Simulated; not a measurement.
Species: the antimony ion Sb2+. Configuration: [Kr] 4d10 5s1 5p1 6s1 (not the ground configuration).

Method: scalar-relativistic Kohn-Sham, PBEsol, spin-polarised, spherical densities, point nucleus; open shells are filled with parallel spins first (spin-orbit coupling, left out, can overturn this in heavy ions); computed with a radial shooting solver on a logarithmic mesh with Libxc functionals.

Energy parts (hartree):
part                        energy
total                  -6477.02898
kinetic                 6773.98677
electron-nucleus      -15625.82327
Hartree                 2541.38981
exchange-correlation    -166.58229

Orbitals (lengths in bohr, moments of r in powers of bohr; r(90%) holds 90 % of the orbital's charge):
| orbital | occ. | eigenvalue (hartree) | <r> | <1/r> | r(90%) |
|---|---|---|---|---|---|
| 1s up | 1 | -1114.046 | 0.02843 | 54.30 | 0.0511 |
| 1s down | 1 | -1114.042 | 0.02843 | 54.30 | 0.0511 |
| 2s up | 1 | -170.2903 | 0.1227 | 12.41 | 0.190 |
| 2s down | 1 | -170.2887 | 0.1227 | 12.41 | 0.190 |
| 2p up | 3 | -152.9947 | 0.1071 | 11.91 | 0.174 |
| 2p down | 3 | -152.9925 | 0.1071 | 11.91 | 0.174 |
| 3s up | 1 | -34.09380 | 0.3307 | 4.420 | 0.486 |
| 3s down | 1 | -34.09064 | 0.3307 | 4.420 | 0.486 |
| 3p up | 3 | -28.45660 | 0.3289 | 4.207 | 0.494 |
| 3p down | 3 | -28.45326 | 0.3289 | 4.207 | 0.494 |
| 3d up | 5 | -19.84820 | 0.3055 | 3.976 | 0.481 |
| 3d down | 5 | -19.84519 | 0.3055 | 3.976 | 0.481 |
| 4s up | 1 | -6.35065 | 0.7907 | 1.760 | 1.14 |
| 4s down | 1 | -6.34366 | 0.7902 | 1.760 | 1.14 |
| 4p up | 3 | -4.62355 | 0.8522 | 1.602 | 1.25 |
| 4p down | 3 | -4.61488 | 0.8506 | 1.604 | 1.25 |
| 4d up | 5 | -2.11497 | 1.024 | 1.299 | 1.58 |
| 4d down | 5 | -2.09607 | 1.014 | 1.309 | 1.55 |
| 5s up | 1 | -1.26402 | 2.025 | 0.6404 | 2.91 |
| 5s down | 0 | -1.17760 | 2.015 | 0.6459 | 2.91 |
| 5p up | 1 | -0.89647 | 2.379 | 0.5402 | 3.47 |
| 5p down | 0 | -0.80617 | 2.363 | 0.5432 | 3.43 |
| 6s up | 1 | -0.45075 | 4.471 | 0.2872 | 6.26 |

The highest occupied level is 6s up at -12.266 eV. The configuration is held as typed, so some empty levels lie below it. Spin moment in Bohr magnetons: 3. The density falls to 0.001 e/bohr^3 at r = 4.92 bohr. Summed over all electrons, <r^2> = 53.98 bohr^2, which gives a Langevin (diamagnetic) susceptibility term of -42.8 x 10^-6 cm^3/mol.

Cost: the calculation behind this took 0.36 s (wall time) on one thread (processor not recorded).
